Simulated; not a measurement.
Reactions of `C=C[SiH](O)O`.

Isolated molecules relaxed with PBE0-D4/def2-TZVP; ΔE leaves out vibrations. CCSD(T)/CBS adds triple-zeta CCSD(T) − MP2 to the extrapolated MP2 energy (def2 sets, frozen cores). This one scheme is used for every species, atoms too. Open shells (•) are unrestricted, without spin–orbit coupling. Spin–orbit coupling would lower the free atoms: a little for C, O, Si. Elements past krypton have def2 core potentials. For I outer-core shells are correlated without core-valence functions, so the limit isn't a true one: a few kJ/mol of doubt a bond, and 10 to 20 or more in all where bonds break to atoms. Each species was taken in one conformer, which may not be the lowest.

Question: Order these by ΔE at CCSD(T)/CBS, lowest first. (Estimate.)
A. `C=C[SiH](O)O` → `O=CC[SiH2]O`
B. `C=C[SiH](O)O` + `CO[SiH](C)O` → `C=C[Si@@H](O)O[Si@@H](C)O` + CH₃OH
C. `C=C[SiH](O)O` → 2 C• + 6 H• + 2 O• + Si•
D. `C=C[SiH](O)O` → `O=C(O)C[SiH3]`
E. `C=C[SiH](O)O` + HI → `C=C[SiH](O)I` + H₂O
F. `C=C[SiH](O)O` + `CN[SiH2]F` → `CN([SiH2]F)[SiH](O)O` + `C=C`
G. `C=C[SiH](O)O` + `CN(C)C=O` → `O=C[SiH](O)O` + `C=CN(C)C`

Answer: F (-15.7 kcal/mol), B (-4.8 kcal/mol), E (+3.1 kcal/mol), G (+26.2 kcal/mol), A (+31.9 kcal/mol), D (+49.8 kcal/mol), C (+1061.4 kcal/mol).

Largest T1 diagnostic: 0.014, for `O=C(O)C[SiH3]`.

Wall-clock times of runs on species here (2 to 18 atoms): PBE0-D4/def2-TZVP relaxation (15 runs), 0.8 to 73 s each on 2 to 4 threads, plus one NVIDIA H100 GPU for 3 of the runs; PBE0-D4/def2-TZVP vibrational analysis (10 runs), 0.8 s to 3.2 min each on 2 to 4 threads. They ran on various AMD EPYC, Arm Neoverse and Intel Xeon processors (where recorded). Some hosts and some GPUs were shared with other jobs. The program was a development build.
